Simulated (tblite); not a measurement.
Species: C₆H₁₀FPS.
Geometry (GFN2-xTB, Å), atoms numbered from 1 in this order:
```xyz
19
C6H10FPS angstrom
C      2.4873   -0.3558   -0.5291
C      1.1677    0.0649    0.0248
C      0.5973    1.2523   -0.1438
F      1.1624    2.2423   -0.8684
C     -0.7260    1.5471    0.4827
P     -1.3339   -0.1530    0.9114
C     -2.1015   -0.7418   -0.6473
S     -2.4032   -0.3698    2.5082
C      0.3728   -0.8829    0.8777
H      2.9406    0.4571   -1.0904
H      2.3656   -1.2160   -1.1872
H      3.1574   -0.6457    0.2796
H     -0.6219    2.1421    1.3958
H     -1.3995    2.0786   -0.1939
H     -1.4435   -0.5752   -1.4973
H     -2.3187   -1.8043   -0.5415
H     -3.0403   -0.2062   -0.7864
H      0.3677   -1.9025    0.4846
H      0.7600   -0.9219    1.9012
```

Calculated harmonic vibrations of the isolated species, GFN2-xTB (tblite), most abundant isotopes, no scaling. Errors from tens to a few hundred cm⁻¹ against measured bands are possible. One conformer, not necessarily the lowest.

Harmonic wavenumbers (cm⁻¹): 52.0, 116.8, 135.0, 168.0, 170.5, 186.5, 229.7, 245.9, 260.0, 307.5, 359.3, 377.7, 467.5, 545.2, 641.3, 732.1, 736.1, 750.0, 755.3, 768.5, 812.0, 854.6, 879.2, 968.5, 1001.0, 1030.0, 1077.3, 1100.5, 1137.9, 1166.8, 1223.1, 1271.6, 1300.1, 1404.1, 1406.7, 1413.3, 1420.4, 1426.3, 1467.9, 1474.1, 1744.7, 2923.6, 2927.2, 2952.8, 2958.8, 2995.7, 2999.1, 3001.2, 3012.3, 3015.9, 3052.8.

A = 2142, B = 736.8, C = 679.1 MHz; mass 164.022 u (most abundant isotopes); point group C1, symmetry number 1.

Q: Zero-point energy?

A: ½Σν̃ = 31712 cm⁻¹ = 379.36 kJ/mol.

Q: Entropy at 500 K, 1 bar (ideal gas, RRHO, classical rotation)?

A: Translation 183.21, rotation 132.32, vibration 221.51: S = 537.0 J/(mol K).

Q: And Cp and H(500 K) − H(0)?

A: Cp = 250.06 J/(mol K), of which vibrations give 216.80 (their classical limit is 51 R = 424.0); H(500 K) − H(0) = 74.52 kJ/mol without the zero-point energy, 57.89 from vibrations.

Q: Which modes carry the vibrational entropy at 500 K?

A: 52.0 cm⁻¹: 24.12; 116.8 cm⁻¹: 17.42; 135.0 cm⁻¹: 16.23; 168.0 cm⁻¹: 14.44; 170.5 cm⁻¹: 14.32; 186.5 cm⁻¹: 13.59 J/(mol K); the other 45 give 121.40 together.

Q: What must be added to the electronic energy to get the Gibbs energy at 500 K and 1 bar?

A: ZPE + [H(500 K) − H(0)] − T·S = 379.36 + 74.52 − 268.52 = 185.36 kJ/mol.

Q: How do the functions run with temperature in this model?

A: 
```json
{"T (K)": "100", "S (J/(mol K))": "294.1", "Cp (J/(mol K))": "83.9", "H − H(0) (kJ/mol)": "5.40", "G − H(0) (kJ/mol)": "-24.01", "ln q(vib)": "1.37"}
{"T (K)": "200", "S (J/(mol K))": "367.4", "Cp (J/(mol K))": "131.2", "H − H(0) (kJ/mol)": "16.24", "G − H(0) (kJ/mol)": "-57.24", "ln q(vib)": "4.14"}
{"T (K)": "300", "S (J/(mol K))": "429.0", "Cp (J/(mol K))": "175.2", "H − H(0) (kJ/mol)": "31.57", "G − H(0) (kJ/mol)": "-97.12", "ln q(vib)": "7.03"}
{"T (K)": "800", "S (J/(mol K))": "671.3", "Cp (J/(mol K))": "320.2", "H − H(0) (kJ/mol)": "161.04", "G − H(0) (kJ/mol)": "-376.00", "ln q(vib)": "20.70"}
{"T (K)": "1000", "S (J/(mol K))": "746.2", "Cp (J/(mol K))": "350.5", "H − H(0) (kJ/mol)": "228.27", "G − H(0) (kJ/mol)": "-517.91", "ln q(vib)": "25.57"}
```

q(vib) and H(0) count from the zero-point level.

Q: Blend soft modes into free rotors: weight 1/[1 + (100 cm⁻¹/ν̃)⁴] for the oscillator and the rest for a rotor with moment μB/(μ + B), μ = h/(8π²ν), B = 10⁻⁴⁴ kg m². What vibrational entropy results?

A: 211.76 J/(mol K) in place of 221.51, which changes −T·S at 500 K by +4.87 kJ/mol.

Hindered rotation and anharmonicity are outside this model. Other conformers, if any are populated, would add a mixing term that is left out. The structure is chiral; the term R ln 2 for an equal mix with its mirror image is left out.

Hardware: one thread, x86-64 server, no GPU, on a shared host. This covers the Hessian and the dipole derivatives.
